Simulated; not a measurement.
Species: Fr39+. Configuration: [Kr] 4d10 4f2. All-electron calculation, Dirac Kohn-Sham, PBE, spin-unpolarised, spherical densities, finite nucleus; open shells fill j = l - 1/2 first; Fermi nuclear charge, rms radius 5.6951 fm. Program: a radial shooting solver on a logarithmic mesh with Libxc functionals.

Spin-orbit splittings of the eigenvalues, e(l+1/2) - e(l-1/2), with zeta = 2 splitting/(2l+1) and mean radii in bohr:

| shell | occ. | splitting (eV) | zeta (eV) | <r> j=l-1/2 | <r> j=l+1/2 |
|---|---|---|---|---|---|
| 2p | 6 | 2908 | 1939 | 0.05011 | 0.05967 |
| 3p | 6 | ? | ? | 0.1499 | 0.1667 |
| 3d | 10 | 139.2 | 55.68 | 0.1443 | 0.1493 |
| 4p | 6 | 197.2 | 131.5 | 0.3286 | 0.3563 |
| 4d | 10 | 39.79 | 15.91 | 0.3467 | 0.3545 |
| 4f | 2 | 11.48 | 3.279 | 0.3274 | 0.3308 |

Estimate the 3p splitting.

Answer. 667.6 eV (zeta = 445.1 eV).

Timing: the run behind this took 0.12 s (wall time) on one thread (processor not recorded).
